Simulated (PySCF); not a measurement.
Stepwise substitution at one centre (C OCH3-SiH3). All species are isolated molecules in the gas phase. One relaxed conformer stands for each flexible species; it need not be the lowest. Strings in code marks are SMILES.

The numbers are results of PBE0-D4/def2-TZVP // PBE0-D4/def2-SVP run with PySCF 2.14.0, not measurements. Delta-SCF ions had no search for a lower state. Excitations are Tamm–Dancoff values on a coarser integration grid. The basis has no diffuse functions, so Rydberg states are missing or too high.

| species | S1 excitation (TDA) (eV) | S1 oscillator strength | vertical ionisation energy (Delta-SCF) (eV) | S1–T1 gap (TDA) (eV) | HOMO (eV) |
|---|---|---|---|---|---|
| 0 of 4 OCH3 replaced by SiH3 (`COC(OC)(OC)OC`) | 8.25 | 0.005 | ___ | 0.16 | -7.96 |
| 1 of 4 OCH3 replaced by SiH3 (`O(C)C(OC)(OC)[SiH3]`) | ___ | 0.033 | ___ | ___ | -7.28 |
| 2 of 4 OCH3 replaced by SiH3 (`COC([SiH3])([SiH3])OC` (C–O–C–Si torsion -170°, Si–C–O–C torsion -51°)) | 6.52 | ___ | 9.06 | 0.59 | -7.29 |
| 3 of 4 OCH3 replaced by SiH3 (`COC([SiH3])([SiH3])[SiH3]` (C–O–C–Si torsion 64°)) | ___ | 0.030 | 8.97 | 0.45 | -7.21 |
| 4 of 4 OCH3 replaced by SiH3 | 7.31 | 0.037 | 10.45 | – | -8.82 |

**Question.** Fill in the missing entries.

**Answer.** 
- 0 of 4 OCH3 replaced by SiH3 (`COC(OC)(OC)OC`), vertical ionisation energy (Delta-SCF) (eV): 9.82
- 1 of 4 OCH3 replaced by SiH3 (`O(C)C(OC)(OC)[SiH3]`), S1 excitation (TDA) (eV): 7.10
- 1 of 4 OCH3 replaced by SiH3 (`O(C)C(OC)(OC)[SiH3]`), vertical ionisation energy (Delta-SCF) (eV): 9.11
- 1 of 4 OCH3 replaced by SiH3 (`O(C)C(OC)(OC)[SiH3]`), S1–T1 gap (TDA) (eV): 0.65
- 2 of 4 OCH3 replaced by SiH3 (`COC([SiH3])([SiH3])OC` (C–O–C–Si torsion -170°, Si–C–O–C torsion -51°)), S1 oscillator strength: 0.117
- 3 of 4 OCH3 replaced by SiH3 (`COC([SiH3])([SiH3])[SiH3]` (C–O–C–Si torsion 64°)), S1 excitation (TDA) (eV): 5.87
